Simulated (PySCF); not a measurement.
# State search for GaAt

Unrestricted PBE0; PySCF, scalar-relativistic core potentials, basis sets Ga cc-pVDZ-PP with ECP10, At cc-pVDZ-PP with ECP60. Outer shells of the fragments: Ga 3d10 4s2 4p1; At 5d10 6s2 6p5.

Followed along the bond (rough minima from three points):

| 2Ms+1 | unpaired | ⟨S²⟩ at the start | R at minimum (Å) | Te (eV) |
| --- | --- | --- | --- | --- |
| 1 | none | 0.00 | 2.70 | 0.00 |
| 3 | σ ↑, π ↑ | 2.01 | 2.70 | 3.04 |

Solutions found at the starting distance of 2.630 Å, counted from the lowest of them; the search is not exhaustive and high or unbound solutions are not listed, so other states can lie among these:

```
2Ms+1  unpaired   term  E (eV)  ⟨S²⟩  ⟨Lz²⟩  μ (D)
    1      none    ¹Σ⁺    0.00  0.00   0.00  -2.19
    3  σ ↑, π ↑     ³Π    3.03  2.01   1.00  -0.26
    1  σ ↑, π ↓  mixed    3.39  1.01   1.01   0.20
    3      π ↑↑  mixed    4.14  2.01   2.01   3.45
    3      π ↑↑  mixed    4.30  2.01   2.01   3.44
    3      σ ↑↑    ³Σ⁺    4.83  2.00   0.00   0.01
    3  σ ↑, π ↑     ³Π    5.92  2.00   1.00   3.37
```

A term symbol is given only where ⟨S²⟩ and ⟨Lz²⟩ are close to those of a pure state; real π, δ and φ orbitals otherwise mix terms. A positive dipole means Ga(−)At(+).

Spin–orbit coupling is left out, which matters for elements this heavy, above all for dissociation energies. Counting both spins, an empty level lies below a filled one in some of these solutions, because spin and occupation are held.

Time and hardware: the PySCF run behind this (2 atoms in its input) took 6.5 s on one thread (processor not recorded).
